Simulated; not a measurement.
Results of a calculation; reference values are marked as such.
Removal energies from the lawrencium ion Lr7+, [Rn] 5f10, by Delta-SCF beside the eigenvalue of the level emptied. Level of theory: scalar-relativistic Kohn-Sham, PBE, spin-polarised, spherical densities, finite nucleus; Fermi nuclear charge, rms radius of each element as measured or else 0.836 A^(1/3) + 0.57 fm (a radial shooting solver on a logarithmic mesh with Libxc functionals). Open shells are filled with parallel spins first.

removed from          final configuration  Delta-SCF (eV)  -eigenvalue (eV)
5f                               [Rn] 5f9          124.10            113.42
6p                          [Hg] 5f10 6p5          127.86            120.12
6s            [Xe] 4f14 5d10 5f10 6s1 6p6          176.39            167.45
5d             [Xe] 4f14 5d9 5f10 6s2 6p6          276.57            264.69

Run times: 5 timed runs behind this took 0.41 to 0.43 s of wall time each (median 0.43 s), on one thread (processor not recorded).
